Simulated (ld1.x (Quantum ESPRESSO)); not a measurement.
## Scattering properties, TM potential for thorium (Th)

thorium (Th), norm-conserving Troullier–Martins (Kleinman–Bylander form), made with ld1.x (Quantum ESPRESSO) 7.5 (LDA (PZ), scalar-relativistic). Core [Xe] 4f14 5d10 6s2, reference 5f0 6p6 6d2 7s1 7p0 (charge +1). Waves: 6p (bound): rc 2.30 bohr; 6d (bound): rc 4.00 bohr; 5f (bound, empty): rc 1.65 bohr; 7s (bound): rc 2.65 bohr. Local part: the s channel. Core correction: a·sin(br)/r model core inside 1.05 bohr.

The phase is arctan(r·u′/u) with u = r·R(r), unwrapped; energies in Ry, scanned from -4 to 5 Ry. A pole is an energy at which the radial function vanishes at the test radius. The pseudo phase is shifted by a multiple of π to meet the all-electron one at the reference energy, and phase errors are pseudo minus all-electron; the curves can meet again beyond the range given. Levels narrower than the energy grid can be missing from the lists of poles.

```tsv
channel	radius (bohr)	reference energy (Ry)	poles, all-electron	poles, pseudo	unbroken range about the reference energy with phases within 0.05 rad	phase error 1 Ry above the reference energy (rad)
s	4.34	-0.71	-3.82, -0.17, 3.19	-0.29, 0.22, 3.98	-3.8 to -0.3	-3.039
p	4.34	-2.17	-2.15, 0.65, 4.33	-2.15, 0.97	below -0.7	+0.007
d	4.34	-0.65	-0.46, 2.05	-0.46, 2.26	below 0.4	+0.040
f	4.34	-0.74	-0.72, 1.25, 4.24	-0.72, 1.78	below -0.1	+0.480
```

Note: ghost state, extra bound levels that the all-electron valence spectrum of the same l lacks: s at -3.1 eV. A true bound ghost makes a file unfit for plane-wave use.

Phases in the d channel:

```json
{"E (Ry)": "-4.00", "all-electron": "1.447", "pseudo": "1.447"}
{"E (Ry)": "-3.52", "all-electron": "1.438", "pseudo": "1.438"}
{"E (Ry)": "-3.04", "all-electron": "1.425", "pseudo": "1.425"}
{"E (Ry)": "-2.56", "all-electron": "1.408", "pseudo": "1.409"}
{"E (Ry)": "-2.08", "all-electron": "1.383", "pseudo": "1.384"}
{"E (Ry)": "-1.60", "all-electron": "1.340", "pseudo": "1.340"}
{"E (Ry)": "-1.12", "all-electron": "1.222", "pseudo": "1.222"}
{"E (Ry)": "-0.64", "all-electron": "-1.181", "pseudo": "-1.181"}
{"E (Ry)": "-0.16", "all-electron": "-1.755", "pseudo": "-1.751"}
{"E (Ry)": "0.32", "all-electron": "-2.087", "pseudo": "-2.055"}
{"E (Ry)": "0.80", "all-electron": "-3.961", "pseudo": "-3.781"}
{"E (Ry)": "1.28", "all-electron": "-4.539", "pseudo": "-4.499"}
{"E (Ry)": "1.76", "all-electron": "-4.667", "pseudo": "-4.641"}
{"E (Ry)": "2.24", "all-electron": "-4.737", "pseudo": "-4.710"}
{"E (Ry)": "2.72", "all-electron": "-4.802", "pseudo": "-4.761"}
{"E (Ry)": "3.20", "all-electron": "-4.904", "pseudo": "-4.817"}
{"E (Ry)": "3.68", "all-electron": "-5.317", "pseudo": "-4.911"}
{"E (Ry)": "4.16", "all-electron": "-7.397", "pseudo": "-5.225"}
{"E (Ry)": "4.64", "all-electron": "-7.698", "pseudo": "-7.172"}
```

The calculation behind this took 4.3 s on one thread (processor not recorded).
